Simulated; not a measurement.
`[SiH3]CCCl` + `O[SiH3]` → `[SiH3]CO[SiH3]` + `CCl` at 298.15 K and 1 bar (substitution at a C–C bond).

Isolated molecules relaxed with PBE0-D4/def2-TZVP; ΔE leaves out vibrations. CCSD(T)/CBS is the MP2 limit (def2-TZVPP, def2-QZVPP) plus CCSD(T) − MP2 in def2-TZVPP, frozen cores. This one scheme is used for every species. One conformer a species, not always the lowest.

| species | CCSD(T)/CBS energy (Eh) | H − E (kJ/mol) | S (J/(mol·K)) |
| --- | --- | --- | --- |
| `[SiH3]CCCl` | -829.17301 | 233.1 | 330.6 |
| `O[SiH3]` | -366.69042 | 113.6 | 257.8 |
| `[SiH3]CO[SiH3]` | -696.20330 | 236.3 | 354.1 |
| `CCl` | -499.63220 | 109.7 | 234.1 |

H − E and S are ideal-gas, rigid-rotor, harmonic terms from PBE0-D4/def2-TZVP, for one conformer and one mirror image of each species. 1 Eh = 2625.50 kJ/mol, R = 8.31446 J/(mol·K).

Task: By hand: ΔE, ΔH, ΔS and ΔG.

Result: ΔE = (-696.20330) + (-499.63220) − (-829.17301) − (-366.69042) = 0.02793 Eh = 73.3 kJ/mol. Δ(H − E) = 236.3 + 109.7 − 233.1 − 113.6 = -0.7, so ΔH = 72.6 kJ/mol. ΔS = 354.1 + 234.1 − 330.6 − 257.8 = -0.2 J/(mol·K). ΔG = 72.6 − 298.15 × (-0.2)/1000 = 72.7 kJ/mol.

Task: By hand: the equilibrium constant, and the temperature at which ΔG would vanish if ΔH and ΔS stayed fixed.

Result: log₁₀ K = −ΔG/(RT ln 10) = -12.7. ΔH and −TΔS have one sign here, so there is no such temperature. One of them is within its doubt of zero, so this could turn.

The number of gas molecules stays the same, so ΔS is small and ΔH decides. A doubt of 5 kJ/mol in ΔE shifts log₁₀ K by 0.9 here. Other conformers and mirror images would add mixing entropy, several J/(mol·K) or more a flexible species. Modes under 60 cm⁻¹, often nearly free rotors, make the harmonic entropy too high. These are equilibria of isolated gas molecules and say nothing of rates. Largest T1 diagnostic: 0.011 (customary marks: 0.02 for closed shells, 0.045 for open ones).

Wall times of runs on species here (5 to 12 atoms): PBE0-D4/def2-TZVPP single point (4 runs), 1 to 2.9 s each on 2 to 4 threads; MP2/def2-QZVPP single point (3 runs), 4.3 to 19 s each on 2 to 4 threads; CCSD(T)/def2-QZVPP single point, 28 s on 2 threads; PBE0-D4/def2-TZVP vibrational analysis (4 runs), 16 s to 2.2 min each on 2 to 4 threads. They ran on Arm Neoverse V2 or Intel Xeon Platinum 8259CL (where recorded). Some hosts were shared, so the times are rough. The program was a development build.
